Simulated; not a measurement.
**Ligand exchange: CH4O + CH5GaO2 → H2O2 + C2H7GaO**

Species: CH4O (methanol) `CO`, singlet; CH5GaO2 `C[O][GaH][OH]`, singlet; H2O2 (hydrogen peroxide) `OO`, singlet; C2H7GaO `C[O][GaH][CH3]`, singlet. The partners trade CH3 for OH: O–CH3 and Ga–OH bonds give way to O–OH and Ga–CH3.

Shapes, held fixed at every level: PBE0-D4/def2-TZVP. Flexible molecules stand in one conformer, not always the lowest. Programs: an electronic-structure code. The zero-point and thermal change to 298 K, harmonic and unscaled (PBE0-D4/def2-TZVP), is -5.3 kJ/mol.

Task: Estimate ΔH(298 K) of this reaction.

Result: The highest level, CCSD(T)/def2-TZVPP, gives ΔH(298 K) = +306.1 kJ/mol; the levels span +280.6 to +321.8. The column of differences is taken from that level and isn't an error. No measured value is set beside it here. Relativity is left out for Ga. Outer-core shells of Ga are correlated in most correlated rows, in sets that cover them unevenly.

```csv
level,kind,ΔH(298 K) (kJ/mol),less CCSD(T)/def2-TZVPP
PBE-D4/def2-TZVPP,GGA,+280.6,-25.5
r2SCAN-D4/def2-TZVPP,meta-GGA,+298.9,-7.2
PBE0-D4/def2-TZVPP,global hybrid,+295.3,-10.8
wB97X-V/def2-TZVPP,range-separated hybrid,+300.2,-5.9
MP2/def2-SVP,perturbation theory,+321.8,+15.7
CCSD/def2-SVP,coupled cluster or CI,+311.4,+5.3
CCSD(T)/def2-TZVPP,coupled cluster or CI,+306.1,0.0
```

Timing: 28 timed runs behind this (inputs of 4 to 11 atoms) took 0.2 s to 6.3 min of wall time each (median 3.6 s), on 2 to 4 threads of AMD EPYC 7R13 (where recorded), plus one NVIDIA H100 GPU for 2 of the runs. Some hosts and some GPUs were shared with other jobs. The program was a development build.
